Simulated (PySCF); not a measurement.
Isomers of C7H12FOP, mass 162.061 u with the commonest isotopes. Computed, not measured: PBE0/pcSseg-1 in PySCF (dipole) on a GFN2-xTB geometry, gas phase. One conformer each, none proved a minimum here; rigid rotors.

Question: Order these by rotational constant C, smallest first.
A. `[CH3:1][O:2][CH2:3][CH2:4][P:5]1[CH:6]=[C:7]([F:8])[CH2:9][CH2:10]1` with C1–O2–C3–C4 -171°, O2–C3–C4–P5 35°, C3–C4–P5–C6 174°, C4–P5–C6–C7 94°, C6–C7–C9–C10 11°, C7–C9–C10–P5 -15°, C4–P5–C10–C9 -84°
B. `[CH3:1][CH:2]([CH3:3])[C:4]1=[C:5]([F:6])[CH2:7][P@H:8](=[O:9])[CH2:10]1` with C1–C2–C4–C5 -112°, C4–C5–C7–P8 -17°, C5–C7–P8–O9 150°, C7–P8–C10–C4 -25°, C2–C4–C10–P8 -162°
C. `[CH3:1][CH2:2][C:3]1=[C:4]([F:5])[P:6]1[CH2:7][CH2:8][O:9][CH3:10]` with C1–C2–C3–C4 -7°, C4–P6–C7–C8 -108°, P6–C7–C8–O9 30°, C7–C8–O9–C10 -175°

Answer: C (517.8 MHz), A (542.0 MHz), B (618.7 MHz).

Question: Order these by rotational constant B, smallest first.
A. `[CH3:1][CH:2]([CH3:3])[C:4]1=[C:5]([F:6])[CH2:7][P@H:8](=[O:9])[CH2:10]1` with C1–C2–C4–C5 -112°, C4–C5–C7–P8 -17°, C5–C7–P8–O9 150°, C7–P8–C10–C4 -25°, C2–C4–C10–P8 -162°
B. `[CH3:1][O:2][CH2:3][CH2:4][P:5]1[CH:6]=[C:7]([F:8])[CH2:9][CH2:10]1` with C1–O2–C3–C4 -171°, O2–C3–C4–P5 35°, C3–C4–P5–C6 174°, C4–P5–C6–C7 94°, C6–C7–C9–C10 11°, C7–C9–C10–P5 -15°, C4–P5–C10–C9 -84°
C. `[CH3:1][C:2]1=[C:3]([F:4])[P@:5]1(=[O:6])[CH2:7][CH:8]([CH3:9])[CH3:10]` with C3–P5–C7–C8 107°, P5–C7–C8–C9 178°

Answer: B (580.2 MHz), C (663.4 MHz), A (771.3 MHz).

Question: Order these by dipole moment, largest first.
A. `[CH3:1][O:2][CH2:3][CH2:4][P:5]1[CH:6]=[C:7]([F:8])[CH2:9][CH2:10]1` with C1–O2–C3–C4 -171°, O2–C3–C4–P5 35°, C3–C4–P5–C6 174°, C4–P5–C6–C7 94°, C6–C7–C9–C10 11°, C7–C9–C10–P5 -15°, C4–P5–C10–C9 -84°
B. `[CH3:1][CH2:2][C:3]1=[C:4]([F:5])[P:6]1[CH2:7][CH2:8][O:9][CH3:10]` with C1–C2–C3–C4 -7°, C4–P6–C7–C8 -108°, P6–C7–C8–O9 30°, C7–C8–O9–C10 -175°
C. `[CH3:1][CH:2]([CH3:3])[C:4]1=[C:5]([F:6])[CH2:7][P@H:8](=[O:9])[CH2:10]1` with C1–C2–C4–C5 -112°, C4–C5–C7–P8 -17°, C5–C7–P8–O9 150°, C7–P8–C10–C4 -25°, C2–C4–C10–P8 -162°
D. `[CH3:1][C:2]1=[C:3]([F:4])[P@:5]1(=[O:6])[CH2:7][CH:8]([CH3:9])[CH3:10]` with C3–P5–C7–C8 107°, P5–C7–C8–C9 178°

Answer: D (3.81 D), C (3.28 D), A (3.06 D), B (2.15 D).

| SMILES | point group | Ia (u·Å²) | Ib (u·Å²) | Ic (u·Å²) | κ | μa (D) | μb (D) | μc (D) |
| --- | --- | --- | --- | --- | --- | --- | --- | --- |
| CC(C)C1=C(F)C[P@H](=O)C1 | C1 | 290.85 | 655.25 | 816.84 | -0.73 | 3.15 | 0.22 | 0.89 |
| COCCP1C=C(F)CC1 | C1 | 172.12 | 871.02 | 932.44 | -0.97 | 2.75 | 0.31 | 1.30 |
| CCC1=C(F)P1CCOC | C1 | 222.24 | 860.75 | 975.94 | -0.92 | 0.92 | 1.55 | 1.17 |
| CC1=C(F)[P@]1(=O)CC(C)C | C1 | 278.61 | 761.84 | 830.48 | -0.91 | 0.26 | 0.48 | 3.77 |

Cost: 4 timed runs behind this (PBE0/pcSseg-1 NMR shielding; inputs of 22 atoms) needed 48 s to 4.1 min of wall time each, on one thread of Arm Neoverse V2 (where recorded). Some hosts were shared, so the times are rough.
